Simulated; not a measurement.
Values are calculated unless marked as measured or tabulated.
All-electron atom: Lr3+ in [Hg] 5f14 7s(up 0.5, down 0.5) 6p(up 2.75, down 2.25) (fractional occupations, a model configuration).

Level of theory: scalar-relativistic Kohn-Sham, PBE, spin-polarised, spherical densities, finite nucleus; Fermi nuclear charge, rms radius 5.95 fm (estimated from 0.836 A^(1/3) + 0.57 fm) (a radial shooting solver on a logarithmic mesh with Libxc functionals).

Energy parts (hartree):
part                       energy
total                 -37489.3579
kinetic                46601.4862
electron-nucleus      -97113.4010
Hartree                13603.6008
exchange-correlation    -581.0439

Orbitals (lengths in bohr, moments of r in powers of bohr; r(max) is where P^2 peaks):
orbital  occ.  eigenvalue (hartree)    r(max)
1s up       1             -5651.283  0.006493
1s down     1             -5651.282  0.006493
2s up       1             -1106.701   0.04015
2s down     1             -1106.701   0.04015
2p up       3             -876.8808   0.03566
2p down     3             -876.8800   0.03566
3s up       1             -289.9532    0.1147
3s down     1             -289.9527    0.1147
3p up       3             -227.7255    0.1206
3p down     3             -227.7250    0.1206
3d up       5             -182.9531   0.09921
3d down     5             -182.9526   0.09921
4s up       1             -79.33921    0.2543
4s down     1             -79.33836    0.2543
4p up       3             -59.11511    0.2777
4p down     3             -59.11421    0.2777
4d up       5             -42.04830    0.2801
4d down     5             -42.04734    0.2801
4f up       7             -25.12585    0.2385
4f down     7             -25.12495    0.2385
5s up       1             -19.41781    0.5143
5s down     1             -19.41604    0.5143
5p up       3             -12.87541    0.5789
5p down     3             -12.87393    0.5789
5d up       5              -6.94928    0.6430
5d down     5              -6.94709    0.6430
6s up       1              -3.73033     1.070
6s down     1              -3.71815     1.069
6p up    2.75              -2.19534     1.304
6p down  2.25              -2.18085     1.303
5f up       7              -1.56566    0.7622
5f down     7              -1.55893    0.7617
7s up     0.5              -1.01153     2.516
7s down   0.5              -1.00678     2.521

The highest occupied level is 7s down at -27.396 eV. The spin density at the nucleus is -8.71 e/bohr^3 (1s -2.02, 2s 0.79, 3s 0.97, 4s 0.22, 5s 1.63, 6s -14.43, 7s 4.13).

Cost: the calculation behind this took 0.35 s of wall time on one thread (processor not recorded).
